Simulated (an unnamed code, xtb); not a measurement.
**Isomers of C3H2BrF in order of energy**

4 gas-phase structures of C3H2BrF, from a drawn sample of its isomers (lower ones may exist). Each was relaxed with GFN2-xTB:

A. `F[C@@H]1C=C1Br`, a singlet
B. `FC1=C[C@@H]1Br`, a singlet
C. `FC1(Br)C=C1`, a singlet
D. `C#C[C@H](F)Br`, a singlet

Q: Make a reasoned guess at their ranking by r2SCAN-D4/def2-SVP single-point energy.

A: Calculated order at r2SCAN-D4/def2-SVP: D (0.000), C (0.077), A (0.096), B (0.287) eV. Less than 1 kcal/mol parts C and A, so the order within that pair means little.

Energies above the lowest of each column, in eV; the last columns are at PBE-D3(BJ)/def2-SVP geometries:

```csv
structure,GFN2-xTB,HF/STO-3G,r2SCAN-D4/def2-SVP,PBE-D3(BJ)/def2-SVP,CCSD(T)/def2-SVP + ΔMP2/def2-TZVPP
D,0.000,0.000,0.000,0.000,0.000
C,0.453,0.489,0.077,0.032,0.420
A,0.402,0.417,0.096,0.036,0.395
B,0.575,0.605,0.287,0.190,0.707
```

Every level run on D puts it lowest or level with the lowest. CCSD(T)/def2-SVP + ΔMP2/def2-TZVPP orders those it was run on as D (0.000), A (0.395), C (0.420), B (0.707) eV. Less than 1 kcal/mol parts A and C, so the order within that pair means little. The ΔMP2 step shifts differences by up to 0.143 eV, which makes them less sure. ΔMP2 is the change of the MP2 energy from the smaller to the larger basis.

Over these structures GFN2-xTB departs from r2SCAN-D4/def2-SVP by 0.121 eV on average once a common shift is removed. The r2SCAN-D4/def2-SVP energy: about 1.5 s on a shared host (unnamed code, xtb 6.7.1).

Hardware used for the timed runs behind this: 2 threads of Intel Xeon at 2.7 GHz. The machines were shared with other jobs.
